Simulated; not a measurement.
`[CH3][GeH2][AlH][Cl]` + `N[SiH3]` → `[SiH3][NH][AlH][Cl]` + `[CH3][GeH3]`  (cleavage of the Al–Ge bond)

Computed with an electronic-structure code on PBE0-D4/def2-TZVP structures; ΔE is electronic, products minus reactants. CCSD(T)/CBS adds triple-zeta CCSD(T) − MP2 to the extrapolated MP2 energy (def2 sets, frozen cores). This one scheme is used for every species. DFT in def2-TZVPP. B3LYP here is the variant with VWN-RPA as its local correlation; programs differ in this. For Ge outer-core shells are correlated without core-valence functions, which leaves a few kJ/mol of doubt a bond. Scalar relativity is left out up to krypton. One conformer a species, not always the lowest.

`[CH3][GeH2][AlH][Cl]`:

Z-matrix (Å, degrees):
```
C
Ge 1 1.961
H 1 1.090 2 110.2
H 1 1.090 2 110.2 3 120.2
H 1 1.090 2 110.1 3 -120.2
Al 2 2.471 1 112.7 3 178.9
H 2 1.546 1 109.2 3 56.9
H 2 1.546 1 109.3 3 -58.3
Cl 6 2.109 2 116.4 1 -5.3
H 6 1.582 2 127.7 1 174.9
```

`N[SiH3]`:

```xyz
7

N     1.055   -0.095   -0.125
Si   -0.630    0.057    0.187
H     1.565    0.690   -0.497
H     1.417   -0.961   -0.492
H    -0.838    1.304    0.968
H    -1.513    0.133   -1.015
H    -1.057   -1.128    0.975
```

`[SiH3][NH][AlH][Cl]`:

Z-matrix (Å, degrees):
```
Si
N 1 1.731
H 1 1.489 2 111.4
H 1 1.489 2 111.5 3 119.8
H 1 1.482 2 107.9 3 -120.1
Al 2 1.771 1 132.0 3 120.2
H 2 1.013 1 113.8 3 -59.8
Cl 6 2.093 2 118.8 1 -0.0
H 6 1.570 2 120.8 1 -180.0
```

`[CH3][GeH3]`:

Cartesian coordinates in Å:
```
C 0.791 0.288 0.603
Ge -0.700 -0.255 -0.534
H 0.609 -0.013 1.635
H 1.716 -0.177 0.263
H 0.915 1.371 0.574
H -0.880 -1.783 -0.490
H -0.444 0.165 -1.993
H -2.007 0.405 -0.058
```

```json
{"level": "PBE-D4", "ΔE (kJ/mol)": "-67.5", "difference from CCSD(T)/CBS": "14.9"}
{"level": "PBE0-D4", "ΔE (kJ/mol)": "-71.3", "difference from CCSD(T)/CBS": "11.1"}
{"level": "B3LYP-D4", "ΔE (kJ/mol)": "-81.6", "difference from CCSD(T)/CBS": "0.8"}
{"level": "ωB97X-V", "ΔE (kJ/mol)": "-82.5", "difference from CCSD(T)/CBS": "-0.1"}
{"level": "ωB97M-V", "ΔE (kJ/mol)": "-84.1", "difference from CCSD(T)/CBS": "-1.7"}
{"level": "B2PLYP", "ΔE (kJ/mol)": "-84.5", "difference from CCSD(T)/CBS": "-2.1"}
{"level": "r2SCAN", "ΔE (kJ/mol)": "-81.4", "difference from CCSD(T)/CBS": "1.0"}
{"level": "PBE0", "ΔE (kJ/mol)": "-70.1", "difference from CCSD(T)/CBS": "12.3"}
{"level": "B3LYP", "ΔE (kJ/mol)": "-78.9", "difference from CCSD(T)/CBS": "3.5"}
{"level": "MP2/def2-TZVPP", "ΔE (kJ/mol)": "-89.6", "difference from CCSD(T)/CBS": "-7.2"}
{"level": "SCS-MP2/def2-TZVPP", "ΔE (kJ/mol)": "-90.5", "difference from CCSD(T)/CBS": "-8.1"}
{"level": "CCSD/def2-TZVPP", "ΔE (kJ/mol)": "-85.0", "difference from CCSD(T)/CBS": "-2.6"}
{"level": "CCSD(T)/def2-TZVPP", "ΔE (kJ/mol)": "-84.6", "difference from CCSD(T)/CBS": "-2.2"}
{"level": "SCS-MP2/def2-QZVPP", "ΔE (kJ/mol)": "-90.3", "difference from CCSD(T)/CBS": "-7.9"}
{"level": "HF/CBS(def2)", "ΔE (kJ/mol)": "-92.7", "difference from CCSD(T)/CBS": "-10.3"}
{"level": "CCSD/CBS(def2)", "ΔE (kJ/mol)": "-82.7", "difference from CCSD(T)/CBS": "-0.3"}
{"level": "CCSD(T)/CBS", "ΔE (kJ/mol)": "-82.4", "difference from CCSD(T)/CBS": "0"}
```

Largest T1 diagnostic among the species: 0.011.

From PBE to PBE0 (25 % exact exchange), in def2-TZVPP and without D4, ΔE moves by −4.2 kJ/mol.

CCSD(T)/CBS has its own doubt, a few kJ/mol and more with outer-core shells, so smaller differences from it don't rank the levels.

Wall-clock times of runs on species here (7 to 10 atoms): PBE-D4/def2-TZVPP single point (4 runs), 0.65 to 4.1 s each on 2 to 4 threads; B3LYP-D4/def2-TZVPP single point (4 runs), 0.85 to 8.5 s each on 2 to 4 threads; wB97X-V/def2-TZVPP single point (4 runs), 1.8 to 15 s each on 2 to 4 threads; PBE0-D4/def2-TZVP relaxation (4 runs), 4 to 67 s each on 2 to 4 threads; CCSD(T)/def2-QZVPP single point, 49 s on 4 threads; PBE0-D4/def2-TZVP vibrational analysis (3 runs), 15 s to 3.2 min each on 2 to 4 threads. They ran on various Arm Neoverse and Intel Xeon processors (where recorded). Some hosts were shared with other jobs. The program was a development build.
